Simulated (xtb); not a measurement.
xtb input (GFN1-xTB):

```bash
xtb mol.xyz --gfn 1 --opt tight --chrg 0 --uhf 0
```
mol.xyz:
```
2

Li    -0.00000000    -0.00000000    -1.71438741
Cl     0.00000000     0.00000000     0.30253895
```

Output:

```
           -------------------------------------------------
          |                Calculation Setup                |
           -------------------------------------------------

           -------------------------------------------------
          |                 G F N 1 - x T B                 |
           -------------------------------------------------

        Reference                      10.1021/acs.jctc.7b00118
      * Hamiltonian:
        H0-scaling (s, p, d)           1.850000    2.250000    2.000000
        zeta-weighting                 0.000000
      * Dispersion:
        s8                             2.400000
        a1                             0.630000
        a2                             5.000000
        s9                             0.000000
      * Repulsion:
        kExp                           1.500000
        rExp                           1.000000
      * Coulomb:
        alpha                          2.000000
        third order                    atomic
        anisotropic                    false
      * Halogen bond correction:
        rad-scale                      1.300000
        damping                        0.440000

          ...................................................
          :                      SETUP                      :
          :.................................................:
          :  # basis functions                  14          :
          :  # atomic orbitals                  13          :
          :  # shells                            5          :
          :  # electrons                         8          :
          :  # halogen bonds                     0          :
          :  max. iterations                   250          :
          :  Hamiltonian                  GFN1-xTB          :
          :  restarted?                      false          :
          :  GBSA solvation                  false          :
          :  PC potential                    false          :
          :  electronic temp.          300.0000000     K    :
          :  accuracy                    1.0000000          :
          :  -> integral cutoff          0.2500000E+02      :
          :  -> integral neglect         0.1000000E-07      :
          :  -> SCF convergence          0.1000000E-05 Eh   :
          :  -> wf. convergence          0.2000000E-04 e    :
          :  Broyden damping             0.4000000          :
          :  net charge                          0          :
          :  unpaired electrons                  0          :
          ...................................................

 iter      E             dE          RMSdq      gap      omega  full diag
   1     -4.6609005 -0.466090E+01  0.419E+00    4.35       0.0  T
   2     -4.6639343 -0.303378E-02  0.243E+00    4.78       1.0  T
   3     -4.6642370 -0.302720E-03  0.604E-01    5.05       1.0  T
   4     -4.6642617 -0.247264E-04  0.547E-02    5.00       1.3  T
   5     -4.6642632 -0.146623E-05  0.302E-03    4.98      23.4  T
   6     -4.6642632  0.263851E-08  0.260E-03    4.98      27.2  T
   7     -4.6642632 -0.270843E-08  0.176E-06    4.98   40176.8  T
[...]
         7                         -0.1665483              -4.5320
         8                         -0.0041759              -0.1136
         9                         -0.0037418              -0.1018
       ...                                ...                  ...
        13                          0.0736334               2.0037
      -------------------------------------------------------------
                  HL-Gap            0.1892316 Eh            5.1493 eV
             Fermi-level           -0.3688311 Eh          -10.0364 eV

 SCC (total)                   0 d,  0 h,  0 min,  0.001 sec
 SCC setup                      ...        0 min,  0.000 sec (  4.036%)
 Dispersion                     ...        0 min,  0.000 sec (  0.914%)
 classical contributions        ...        0 min,  0.000 sec (  0.326%)
 integral evaluation            ...        0 min,  0.001 sec ( 38.397%)
 iterations                     ...        0 min,  0.000 sec ( 16.471%)
 molecular gradient             ...        0 min,  0.000 sec ( 34.014%)
 printout                       ...        0 min,  0.000 sec (  4.939%)

         :::::::::::::::::::::::::::::::::::::::::::::::::::::
         ::                     SUMMARY                     ::
         :::::::::::::::::::::::::::::::::::::::::::::::::::::
         :: total energy              -4.656337580545 Eh    ::
         :: gradient norm              0.000000205752 Eh/a0 ::
         :: HOMO-LUMO gap              5.149252634882 eV    ::
         ::.................................................::
         :: SCC energy                -4.669067236967 Eh    ::
         :: -> electrostatic           0.012758886219 Eh    ::
         :: repulsion energy           0.012958119487 Eh    ::
         :: dispersion energy         -0.000228463065 Eh    ::
         :: halogen bond corr.         0.000000000000 Eh    ::
         :: add. restraining           0.000000000000 Eh    ::
         :: total charge               0.000000000000 e     ::
         :::::::::::::::::::::::::::::::::::::::::::::::::::::

           -------------------------------------------------
          |                Property Printout                |
           -------------------------------------------------

    * Orbital Energies and Occupations

         #    Occupation            Energy/Eh            Energy/eV
      -------------------------------------------------------------
         1        2.0000           -0.8727211             -23.7479
         2        2.0000           -0.4640814             -12.6283
         3        2.0000           -0.4640814             -12.6283
         4        2.0000           -0.4634469             -12.6110 (HOMO)
         5                         -0.2742153              -7.4618 (LUMO)
         6                         -0.1665483              -4.5320
         7                         -0.1665483              -4.5320
         8                         -0.0041759              -0.1136
         9                         -0.0037418              -0.1018
        10                         -0.0037418              -0.1018
        11                          0.0038168               0.1039
        12                          0.0038168               0.1039
        13                          0.0736334               2.0037
      -------------------------------------------------------------
                  HL-Gap            0.1892316 Eh            5.1493 eV
             Fermi-level           -0.3688311 Eh          -10.0364 eV

  Mulliken/CM5 charges         n(s)   n(p)   n(d)
     1Li    0.47069  0.57554   0.148  0.381  0.000
     2Cl   -0.47069 -0.57554   1.893  5.578 -0.001

Wiberg/Mayer (AO) data.
largest (>0.10) Wiberg bond orders for each atom

 ---------------------------------------------------------------------------
     #   Z sym  total        # sym  WBO       # sym  WBO       # sym  WBO
 ---------------------------------------------------------------------------
     1   3 Li   0.979 --     2 Cl   0.979
     2  17 Cl   0.979 --     1 Li   0.979
 ---------------------------------------------------------------------------

Topologies differ in total number of bonds
Writing topology from bond orders to xtbtopo.mol

 dipole moment from electron density (au)
     X       Y       Z
  -0.0000   0.0000  -2.4851  total (Debye):    6.317

           -------------------------------------------------
          |                Geometry Summary                 |
           -------------------------------------------------

      molecular mass/u    :       42.3929742
   center of mass at/Å    :        0.0000000      -0.0000000      -0.0492608
  moments of inertia/u·Å² :       -0.5132311E-55   0.2212946E+02   0.2212946E+02
rotational constants/cm⁻¹ :       -0.3284608E+57   0.7617734E+00   0.7617734E+00

 * 1 selected distances

     #   Z          #   Z                                           value/Å
     0   0          0   0                                         0.0000000 (max)

 * 0 distinct bonds (by element types)

   Z      Z             #   av. dist./Å        max./Å        min./Å

optimized geometry written to: xtbopt.xyz

           -------------------------------------------------
          | TOTAL ENERGY               -4.656337580545 Eh   |
          | GRADIENT NORM               0.000000205752 Eh/α |
          | HOMO-LUMO GAP               5.149252634882 eV   |
           -------------------------------------------------
Note: The following floating-point exceptions are signalling: IEEE_DENORMAL
normal termination of xtb

------------------------------------------------------------------------
------------------------------------------------------------------------
 total:
 SCF:
 ANC optimizer:
```
